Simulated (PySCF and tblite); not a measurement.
C4H7F3O, numbered as in [CH3:1][O:2][CH2:3][CH2:4][C:5]([F:6])([F:7])[F:8].

Search: ETKDG and KDG, MMFF94s, GFN2-xTB, 90 starts; geometries at PBE0-D3(BJ)/def2-SVP. Energies: PBE0-D3(BJ)/def2-TZVP, with GFN2-xTB thermal terms (modes under about 100 cm⁻¹ blended into free rotors). Symmetry numbers and mirror images are counted. Conformers within 4 kcal/mol (GFN2-xTB free energy) were kept, 7 at most. Couplings: B3LYP/pcSseg-1 with pcJ-1 on H, F (gas phase; spin-dipole term only for pairs with B, N, F, Si or P). Couplings are for ¹⁹F, ¹H; a prime marks the second kind of pair between the same two sets of atoms. Codes: tblite and PySCF.

Torsions listed: C1–O2–C3–C4, O2–C3–C4–C5. Of a mirror pair one member is shown.

```tsv
conformer	shape	weight %
1	180°, -179°	60.9
2	-177°, 68°	27.2
3	77°, 178°	9.2
4	-68°, -56°	2.7
```

(1) Give the couplings in each conformer and the averages at 298.15 K (pairs that fast motion interchanges averaged).

Computed couplings to fluorine can be off by tens of per cent at such levels.

F–F couplings are left out: such levels miss them by tens of Hz and can give the wrong sign.

## Answers

(1) 
```
  coupling  pairs      1      2      3      4  average (Hz)
 ³J(H4,F6)      6   10.2    9.6   10.1    9.8          10.0
 ²J(H1,H1)      3  -11.5  -11.4  -11.6  -11.5         -11.5
 ²J(H3,H3)      1   -9.3  -10.9  -13.6  -14.3         -10.3
 ³J(H3,H4)      2    5.3    8.9    5.2    8.4           6.4
³J(H3,H4′)      2   14.1    2.7   14.1    4.4          10.7
 ²J(H4,H4)      1  -15.4  -16.3  -14.9  -16.9         -15.7
```

Timing: the calculation behind this (15 atoms in its input) took 6.6 min (wall time) on one thread of Arm Neoverse V1. The host was shared with other jobs.
